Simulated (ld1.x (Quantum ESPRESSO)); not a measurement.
**PBE ultrasoft dataset for Am (Z = 95), scalar-relativistic all-electron reference.**

The input file (ld1.x (Quantum ESPRESSO) 7.5):

```
&input
   title='Am', zed=95., rel=1, dft='PBE', iswitch=3,
   config='[Rn] 5f6 6d1 6f-2 7s1 7p0',
   nld=4, rlderiv=3.85, eminld=-6.0, emaxld=5.0, deld=0.02
 /
 &inputp
   pseudotype=3, tm=.true., lloc=-1, rcloc=3.25,
   nlcc=.false.,
   which_augfun='PSQ', rmatch_augfun_nc=.true.,
   file_pseudopw='Am.UPF', file_wfcaegen='ae.wfc', file_wfcncgen='nc.wfc', file_beta='beta', file_chi='chi', file_wfcusgen='us.wfc'
 /
8
6S  1  0   2.00   0.00  2.05  2.35  0.0
7S  2  0   1.00   0.00  2.05  2.35  0.0
6P  2  1   6.00   0.00  3.30  3.55  0.0
7P  3  1   0.00   0.00  3.30  3.55  0.0
6D  3  2   1.00   0.00  3.25  3.45  0.0
6D  3  2   0.00   0.85  3.25  3.45  0.0
6F  4  3  -2.00   0.20  2.40  2.90  0.0
6F  4  3  -2.00   2.70  2.40  2.90  0.0
 &test
   configts(1)='6s2 6p6 6d1 7s1 7p0'
 /
```

Command:

```bash
ld1.x < Am.in > Am.out
```

Output (shortened: banner, matrices, multipoles, cross overlaps and the repeated all-electron block are left out):

```
Program LD1 v.7.5
     --------------------------- All-electron run ----------------------------

     Am
     scalar relativistic calculation

     atomic number is 95.00
     dft =PBE   lsd =0 sic =0 latt =0  beta=0.20 tr2=1.0E-14
     Exchange-correlation= PBE
                           (   1   4   3   4   0   0   0)
     mesh =1293 r(mesh) =  99.09937 a.u. xmin = -7.00 dx = 0.01250
     1 Ry =  13.60569312 eV, c = 137.03599908

     n l     nl                  e(Ry)          e(Ha)          e(eV)
     1 0     1S 1( 2.00)     -9236.7302     -4618.3651   -125672.1168
     2 0     2S 1( 2.00)     -1749.0479      -874.5240    -23797.0091
     2 1     2P 1( 6.00)     -1434.6215      -717.3108    -19519.0200
     3 0     3S 1( 2.00)      -446.7079      -223.3539     -6077.7700
     3 1     3P 1( 6.00)      -360.1760      -180.0880     -4900.4443
     4 0     4S 1( 2.00)      -116.5057       -58.2529     -1585.1412
     4 1     4P 1( 6.00)       -88.3018       -44.1509     -1201.4067
     3 2     3D 1(10.00)      -289.2135      -144.6067     -3934.9500
     5 0     5S 1( 2.00)       -26.7753       -13.3876      -364.2963
     5 1     5P 1( 6.00)       -17.9188        -8.9594      -243.7978
     4 2     4D 1(10.00)       -61.3315       -30.6657      -834.4571
     6 0     6S 1( 2.00)        -4.4384        -2.2192       -60.3875
     5 2     5D 1(10.00)        -8.9665        -4.4832      -121.9953
     4 3     4F 1(14.00)       -33.2130       -16.6065      -451.8854
     6 1     6P 1( 6.00)        -2.3287        -1.1644       -31.6840
     5 3     5F 1( 6.00)        -0.9059        -0.4530       -12.3259
     6 2     6D 1( 1.00)        -0.5783        -0.2891        -7.8676
     7 0     7S 1( 1.00)        -0.7159        -0.3580        -9.7408
     7 1     7P 1( 0.00)        -0.4003        -0.2002        -5.4467

     final scf error:  5.0E-16 reached in  32 iterations

     Etot =  -60780.139420 Ry,  -30390.069710 Ha, -826955.924923 eV

     Ekin =   72643.484661 Ry,   36321.742330 Ha,  988364.959678 eV
     Encl = -154865.598047 Ry,  -77432.799024 Ha,-2107053.802343 eV
     Eh   =   22442.148493 Ry,   11221.074247 Ha,  305340.985420 eV
     Exc  =   -1000.174527 Ry,    -500.087263 Ha,  -13608.067679 eV

     normalization and overlap integrals

     s(1S/1S) =  1.000000  <r> =   0.0130  <r2> =    0.0002  r(max) =   0.0076
     s(2S/2S) =  1.000000  <r> =   0.0545  <r2> =    0.0035  r(max) =   0.0460
     s(2P/2P) =  1.000000  <r> =   0.0513  <r2> =    0.0032  r(max) =   0.0396
     s(3S/3S) =  1.000000  <r> =   0.1408  <r2> =    0.0227  r(max) =   0.1298
     s(3P/3P) =  1.000000  <r> =   0.1459  <r2> =    0.0247  r(max) =   0.1331
     s(4S/4S) =  1.000000  <r> =   0.3038  <r2> =    0.1041  r(max) =   0.2890
     s(4P/4P) =  1.000000  <r> =   0.3288  <r2> =    0.1227  r(max) =   0.3115
     s(3D/3D) =  1.000000  <r> =   0.1329  <r2> =    0.0206  r(max) =   0.1090
     s(5S/5S) =  1.000000  <r> =   0.6256  <r2> =    0.4372  r(max) =   0.5967
     s(5P/5P) =  1.000000  <r> =   0.7060  <r2> =    0.5592  r(max) =   0.6677
     s(4D/4D) =  1.000000  <r> =   0.3405  <r2> =    0.1333  r(max) =   0.3154
     s(6S/6S) =  1.000000  <r> =   1.3725  <r2> =    2.1043  r(max) =   1.2632
     s(5D/5D) =  1.000000  <r> =   0.8222  <r2> =    0.7674  r(max) =   0.7472
     s(4F/4F) =  1.000000  <r> =   0.3338  <r2> =    0.1300  r(max) =   0.2715
     s(6P/6P) =  1.000000  <r> =   1.7085  <r2> =    3.2861  r(max) =   1.5047
     s(5F/5F) =  1.000000  <r> =   1.2739  <r2> =    2.0025  r(max) =   0.9475
     s(6D/6D) =  1.000000  <r> =   2.8502  <r2> =    9.5227  r(max) =   2.2169
     s(7S/7S) =  1.000000  <r> =   3.5916  <r2> =   14.4590  r(max) =   3.1460
     s(7P/7P) =  1.000000  <r> =   4.9026  <r2> =   26.9528  r(max) =   4.3000

     ------------------------ End of All-electron run ------------------------

     --------------------- Generating US pseudopotential ---------------------

      Generating local potential from pseudized AE potential:
      Matching radius rcloc =   3.2500

      Local pseudo, rcloc= 3.226 Estimated cut-off energy=     2.26 Ry
      Wfc-us  6S rcutus= 2.331  Estimated cut-off energy=    10.46 Ry
      Wfc-us  7S rcutus= 2.331  Estimated cut-off energy=    21.13 Ry
      Wfc-us  6P rcutus= 3.565  Estimated cut-off energy=     7.13 Ry
      Wfc-us  7P rcutus= 3.565  Estimated cut-off energy=     5.56 Ry
      Wfc-us  6D rcutus= 3.477  Estimated cut-off energy=     9.64 Ry
      Wfc-us  6D rcutus= 3.477  Estimated cut-off energy=    17.95 Ry
      Wfc-us  6F rcutus= 2.919  Estimated cut-off energy=    16.59 Ry
      Wfc-us  6F rcutus= 2.919  Estimated cut-off energy=    21.31 Ry

      Problem with multipole  5  2:  6  2 l3=  4     -0.0000432
      Problem with multipole  6  2:  6  2 l3=  4      0.0000141

     Q pseudized with Bessel functions
     Expected ecutrho=     103.2411 due to l1=  2   l2=  3

     ------------------- End of pseudopotential generation -------------------

     Computing logarithmic derivative in   3.86667

       Warning: n=3, l=1 expected 1 nodes, found 0
       Setting wfc to zero for this iteration
       (This warning will only be printed once per wavefunction)

       Zero norm: self consistency problem; state:  5 (l=  1, j=0.0)
     Computing logarithmic derivative in   3.86667
     Computing the partial wave expansion
     R is outside the sphere for l=    0 j= 0.00
     R is outside the sphere for l=    0 j= 0.00
     R is outside the sphere for l=    1 j= 0.00
     R is outside the sphere for l=    1 j= 0.00
     R is outside the sphere for l=    2 j= 0.00
     R is outside the sphere for l=    2 j= 0.00
     R is outside the sphere for l=    3 j= 0.00
     R is outside the sphere for l=    3 j= 0.00

     ---------------------- Testing the pseudopotential ----------------------

     Am
     scalar relativistic calculation

     atomic number is 95.00   valence charge is 11.00
     dft =PBE   lsd =0 sic =0 latt =0  beta=0.20 tr2=1.0E-14
     mesh =1293 r(mesh) =  99.09937 xmin = -7.00 dx = 0.01250

     n l     nl             e AE (Ry)        e PS (Ry)    De AE-PS (Ry)
     1 0     6S   1( 2.00)       -4.43840       -4.43836       -0.00004
     2 1     6P   1( 6.00)       -2.32873       -2.32870       -0.00003
     3 2     6D   1( 1.00)       -0.57826       -0.57825       -0.00001
     2 0     7S   1( 1.00)       -0.71593       -0.71593       -0.00001
     3 1     7P   1( 0.00)       -0.40032       -0.40032        0.00000

     eps = 2.7E-15  iter =  4

     Etot =  -60780.139420 Ry,  -30390.069710 Ha, -826955.924923 eV
     Etotps =   -71.833316 Ry,     -35.916658 Ha,    -977.342051 eV

     Ekin =      10.922245 Ry,       5.461122 Ha,     148.604708 eV
     Encl =    -119.211175 Ry,     -59.605587 Ha,   -1621.950659 eV
     Ehrt =      50.244707 Ry,      25.122353 Ha,     683.614062 eV
     Ecxc =      -8.539350 Ry,      -4.269675 Ha,    -116.183774 eV
     Epseu=      -5.249743 Ry,      -2.624871 Ha,     -71.426389 eV

     ---------------------- End of pseudopotential test ----------------------
```

Generation and configuration tests took about 1.8 s on one core of a shared server CPU.

Transferability test of the new file with ld1.x, input:

```
&input
   title='Am', zed=95., rel=1, dft='PBE', iswitch=2,
   config='[Rn] 5f6 6d1 6f-2 7s1 7p0'
 /
 &test
   file_pseudo='Am.UPF', nconf=8,
   configts(1)='6s2 6p6 6d1 7s1 7p0',
   configts(2)='6s2 6p6 6d1 7s2 7p0',
   configts(3)='6s2 6p6 6d1 7s0 7p0',
   configts(4)='6s2 6p6 6d0 7s0 7p0',
   configts(5)='6s2 6p6 6d2 7s0 7p0',
   configts(6)='6s2 6p6 6d1 7s0 7p2',
   configts(7)='6s1 6p6 6d1 7s2 7p0',
   configts(8)='6s2 6p6 6d1 7s1 7p1'
 /
```

```bash
ld1.x < Am.test.in > Am.test.out
```

Pseudopotential blocks of its output, shortened (energy terms left out; the distinct warnings before each block abridged to one line each):

```
     Warning: n=3, l=1 expected 1 nodes, found 0
     ---------------------- Testing the pseudopotential ----------------------

     n l     nl             e AE (Ry)        e PS (Ry)    De AE-PS (Ry)
     1 0     6S   1( 2.00)       -4.43840       -4.43836       -0.00004
     2 1     6P   1( 6.00)       -2.32873       -2.32870       -0.00003
     3 2     6D   1( 1.00)       -0.57826       -0.57825       -0.00001
     2 0     7S   1( 1.00)       -0.71593       -0.71593       -0.00001
     3 1     7P   1( 0.00)       -0.40032       -0.40032        0.00000

     eps = 2.7E-15  iter =  4

     Etot =  -60780.139421 Ry,  -30390.069710 Ha, -826955.924928 eV
     Etotps =   -71.833316 Ry,     -35.916658 Ha,    -977.342051 eV

     ---------------------- End of pseudopotential test ----------------------

          Warning: n=1, l=0 expected 0 nodes, found 1
     Warning: n=2, l=1 expected 0 nodes, found 1
     ---------------------- Testing the pseudopotential ----------------------

     n l     nl             e AE (Ry)        e PS (Ry)    De AE-PS (Ry)
     1 0     6S   1( 2.00)       -3.97123       -3.96585       -0.00538  !
     2 1     6P   1( 6.00)       -1.86204       -1.85864       -0.00341
     3 2     6D   1( 1.00)       -0.15432       -0.15511        0.00079
     2 0     7S   1( 2.00)       -0.32703       -0.32797        0.00094
     3 1     7P   1( 0.00)       -0.08224       -0.08301        0.00077

     eps = 9.7E-15  iter = 15

     Etot =  -60780.656295 Ry,  -30390.328147 Ha, -826962.957361 eV
     Etotps =   -72.351122 Ry,     -36.175561 Ha,    -984.387157 eV
     dEtot_ae =      -0.516874 Ry
     dEtot_ps =      -0.517806 Ry,   Delta E=       0.000931 Ry

     ---------------------- End of pseudopotential test ----------------------

          BEWARE! Errors in PS-KS equations
     Warning: n=2, l=0 expected 1 nodes, found 3
     Warning: n=3, l=2 expected 0 nodes, found 1
     ---------------------- Testing the pseudopotential ----------------------

     n l     nl             e AE (Ry)        e PS (Ry)    De AE-PS (Ry)
     1 0     6S   1( 2.00)       -4.98030       -6.41586        1.43556  !
     2 1     6P   1( 6.00)       -2.86653       -2.86653        0.00000
     3 2     6D   1( 1.00)       -1.06401       -1.07368        0.00968  !
     2 0     7S   1( 0.00)       -1.15079       -1.15079        0.00000
     3 1     7P   1( 0.00)       -0.76672       -0.76672        0.00000

     eps = 3.4E-25  iter =  6

     Etot =  -60779.210191 Ry,  -30389.605095 Ha, -826943.282116 eV
     Etotps =   -31.104580 Ry,     -15.552290 Ha,    -423.199375 eV
     dEtot_ae =       0.929230 Ry
     dEtot_ps =      40.728735 Ry,   Delta E=     -39.799506 Ry

     ---------------------- End of pseudopotential test ----------------------
```

The test run then stopped with an error in chargeps: “negative rho”.
